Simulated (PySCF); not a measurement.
How methods differ on the fine-structure interval of No⁹³⁺

No⁹³⁺ [He] 2s2 2p5 [2p1/2^2 2p3/2^3, M_J = 3/2] → No⁹³⁺ [He] 2s2 2p5 [2p1/2^1 2p3/2^4, M_J = 1/2], as a difference of total energies. All numbers are calculated (PySCF 2.14, the two-component X2C-1e Hamiltonian, in an even-tempered Gaussian basis (16 s from 100 bohr⁻², ratio 2.4; 14 p from 130 bohr⁻², ratio 2.4; 5 d from 430 bohr⁻², ratio 2.6; 4 f from 650 bohr⁻², ratio 2.6)). Correlated levels: nothing frozen; the 26 highest virtual spinors dropped. "Screened" scales the spin-orbit matrix elements by Boettger's factors to mimic the two-electron term; Breit and QED terms are absent.

```
                    method  fine-structure interval (cm⁻¹)
 GHF (screened spin-orbit)                        53735000
GMP2 (screened spin-orbit)                        53738000
     GHF (bare spin-orbit)                        55155000
```
